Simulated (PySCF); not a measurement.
Zero-point energy and free energy from harmonic frequencies

System: acetaldehyde (C2H4O), singlet, at the geometry optimised at the base level. Level: B3LYP/STO-3G, frequencies run with PySCF. Sums are taken with unrounded values, so a last digit can differ.

Electronic energy -151.817845 Eh; harmonic frequencies (cm⁻¹, unscaled): 151, 495, 798, 938, 1145, 1167, 1479, 1532, 1658, 1658, 1852, 3165, 3298, 3456, 3490. At 298.15 K and 1 atm the ideal-gas enthalpy is -151.753143 Eh and the entropy 62.89 cal/(mol K).

**Question.** Work out the zero-point energy, the thermal part of the enthalpy and the Gibbs energy.

**Answer.** The frequencies add up to 26282 cm⁻¹; half of that over 219474.6 cm⁻¹/Eh is 0.05987 Eh = 37.57 kcal/mol (the program: 37.57). H - E - ZPE = 3.03 kcal/mol comes from translation, rotation, pV and thermally filled vibrations (RT = 0.592 kcal/mol). TS = 298.15 × 62.89/1000 = 18.75 kcal/mol = 0.02988 Eh, so G = H - TS = -151.78302 Eh.
